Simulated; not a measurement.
Rh13+, 32 electrons, occupied as [Ar] 3d10 4s2 4p2.

Calculated with a radial shooting solver on a logarithmic mesh with Libxc functionals: scalar-relativistic Kohn-Sham, BLYP, spin-polarised, spherical densities, point nucleus; open shells are filled with parallel spins first (spin-orbit coupling, left out, can overturn this in heavy ions).

Energy parts (eV):
total: -128629.598
kinetic: 133286.525
electron-nucleus: -301051.670
Hartree: 42661.527
exchange-correlation: -3525.980

Orbitals (lengths in bohr, moments of r in powers of bohr; <r^-3> diverges for s and p1/2; r(90%) holds 90 % of the orbital's charge):
orbital,occ.,eigenvalue (eV),r(90%),<r^2>,<r^-3>
1s up,1,-23337.22,0.0585,0.001438,-
1s down,1,-23336.61,0.0585,0.001438,-
2s up,1,-3631.009,0.219,0.02371,-
2s down,1,-3630.662,0.219,0.02371,-
2p up,3,-3285.397,0.201,0.01866,3251
2p down,3,-3284.840,0.201,0.01866,3250
3s up,1,-876.3896,0.572,0.1725,-
3s down,1,-875.6912,0.571,0.1722,-
3p up,3,-762.5709,0.583,0.1741,575.0
3p down,3,-761.7833,0.582,0.1738,575.2
3d up,5,-581.3127,0.577,0.1584,78.58
3d down,5,-580.5115,0.576,0.1579,78.70
4s up,1,-330.8381,1.25,0.8636,-
4s down,1,-326.1883,1.25,0.8642,-
4p up,2,-293.5283,1.32,0.9516,131.0
4p down,0,-288.8889,1.32,0.9555,131.4

The highest occupied level is 4p up at -293.53 eV. The density falls to 0.001 e/bohr^3 at r = 1.96 bohr. Summed over all electrons, <r^2> = 6.763 bohr^2, which gives a Langevin (diamagnetic) susceptibility term of -5.36 x 10^-6 cm^3/mol. Spin moment in Bohr magnetons: 2.

The calculation behind this took 0.17 s on one thread (processor not recorded).
